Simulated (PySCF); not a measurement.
Al(H)2(F)(OMe2) (C2H8AlFO), SMILES COC.[F][AlH2] (of its parts, which are bonded in the computed structure), neutral, multiplicity 1.

Geometry optimised at ωB97X-D3(BJ)/def2-SVP. The structure was generated by enumeration; whether it is a known compound was not checked.

Two levels are set side by side: TDDFT-PBE/def2-SVPD (PySCF) and TDDFT-CAM-B3LYP/def2-SVPD (PySCF). Vertical, same geometry. The lowest singlet is HOMO→LUMO 99 % with PBE and HOMO→LUMO+1 61 %, HOMO→LUMO 23 %, HOMO→LUMO+4 9 % with the other functional; states are paired by order. Differences are taken from unrounded values.

```tsv
quantity	TDDFT-CAM-B3LYP
lowest singlet excitation (eV)	6.84
lowest triplet excitation (TDA) (eV)	6.35
first bright state (f over 0.05) (eV)	7.36
its oscillator strength	0.10
```

### Question
What does TDDFT-PBE give, and how far is it from TDDFT-CAM-B3LYP? (Estimate from the structure and the level; the computed values follow.)

### Answer

| quantity | TDDFT-PBE | TDDFT-PBE minus TDDFT-CAM-B3LYP |
|---|---|---|
| lowest singlet excitation (eV) | 5.69 | -1.15 |
| lowest triplet excitation (TDA) (eV) | 5.50 | -0.84 |
| first bright state (f over 0.05) (eV) | 7.08 | -0.29 |
| its oscillator strength | 0.07 | -0.02 |

Functionals without exact exchange tend to place singlet excitations lower, as here. Differences between two approximate levels are no errors against the true value.

Rough cost on one machine, each run with all the roots and properties that it gave: TDDFT-CAM-B3LYP against TDDFT-PBE about 5 times.
